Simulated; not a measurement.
One change: `[CH3][W](=[NH])(=[NH])[Cl]` becomes `[CH3][W](=[NH])(=[NH])[F]`.

PBE0-D4/def2-TZVP geometries, multiplicity 1. Each molecule was computed in one conformer, which needn't be the lowest.

Elements past krypton have def2 core potentials.

| property | `[CH3][W](=[NH])(=[NH])[Cl]` |
| --- | --- |
| HOMO energy (ωB97M-V/def2-TZVPP) / eV | -10.13 |
| LUMO energy (PBE/def2-TZVPP) / eV | -2.72 |
| HOMO energy (PBE0/def2-TZVPP) / eV | -7.91 |
| size of the dipole moment (ωB97M-V/def2-TZVPP) / D | 2.13 |
| HOMO–LUMO gap (B3LYP/def2-TZVPP) / eV | 5.52 |
| LUMO energy (PBE0/def2-TZVPP) / eV | -1.93 |

(1) What does the change do to each property? (Estimate.)

## Answers

(1) Computed: 
| property | `[CH3][W](=[NH])(=[NH])[F]` | shift |
| --- | --- | --- |
| HOMO energy (ωB97M-V/def2-TZVPP) / eV | -10.17 | -0.04 |
| LUMO energy (PBE/def2-TZVPP) / eV | -2.35 | 0.37 |
| HOMO energy (PBE0/def2-TZVPP) / eV | -7.92 | -0.01 |
| size of the dipole moment (ωB97M-V/def2-TZVPP) / D | 1.92 | -0.21 |
| HOMO–LUMO gap (B3LYP/def2-TZVPP) / eV | 5.92 | 0.40 |
| LUMO energy (PBE0/def2-TZVPP) / eV | -1.51 | 0.42 |

Dipoles are sizes alone; their direction can turn.

B3LYP here is the variant with VWN-RPA as its local correlation; programs differ in this.

Positive LUMOs are unbound, so they and the gaps depend on the basis.

Wall-clock times of runs on species here (10 atoms): PBE0-D4/def2-TZVPP single point (2 runs), 2.5 to 3.5 s each; B97M-V/def2-TZVPP single point (2 runs), 5.5 to 12 s each; PBE0-D4/def2-TZVP relaxation (2 runs), 20 to 29 s each; PBE0-D4/def2-TZVP vibrational analysis (2 runs), 2 to 2.7 min each. They ran on 4 threads of Arm Neoverse V1 (where recorded). Some hosts were shared, so the times are rough. The program was a development build.
